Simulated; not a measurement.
Species: CH7BN2O (charge 0, singlet). SMILES: COB(N)N
Coordinates optimised at B3LYP-D3(BJ)/def2-TZVP:
```xyz
12

C      1.9003     0.2423    -0.1613
O      0.7962    -0.4281     0.4031
B     -0.5029    -0.0908     0.0664
N     -0.7934     0.9468    -0.8639
N     -1.5283    -0.8389     0.7021
H      1.9302     0.1280    -1.2507
H      2.8078    -0.1957     0.2537
H      1.8924     1.3111     0.0807
H     -1.7289     1.2048    -1.1198
H     -0.0889     1.4901    -1.3266
H     -1.3079    -1.5679     1.3561
H     -2.5095    -0.6994     0.5502
```

Wanted: atomisation energy (electronic, to ground-state atoms), in kJ/mol. Cores are frozen in the correlated levels unless marked. UHF or UKS for open shells. No spin-orbit coupling. No relativistic terms. The coupled-cluster limit lacks core correlation, which all-electron functionals hold. CBS(X,Y): correlation extrapolated as X^-3; Hartree-Fock from the larger set.

| level | program | atomisation energy (kJ/mol) | minus last row |
|---|---|---|---|
| HF/STO-3G | unnamed code | 3795.5 | -922.9 |
| revPBE-D4/def2-TZVPD | unnamed code + dftd4 | 4706.2 | -12.2 |
| PBE0/def2-TZVP | unnamed code | 4713.6 | -4.8 |
| MP2/6-31G* | unnamed code | 4307.5 | -410.9 |
| MP2/aug-cc-pVQZ | unnamed code | 4761.8 | 43.4 |
| CCSD/CBS(cc-pVTZ,cc-pVQZ) | unnamed code | 4639.9 | -78.5 |
| CCSD(T)/CBS(aug-cc-pVTZ,aug-cc-pVQZ) | unnamed code | 4718.4 | 0.0 |
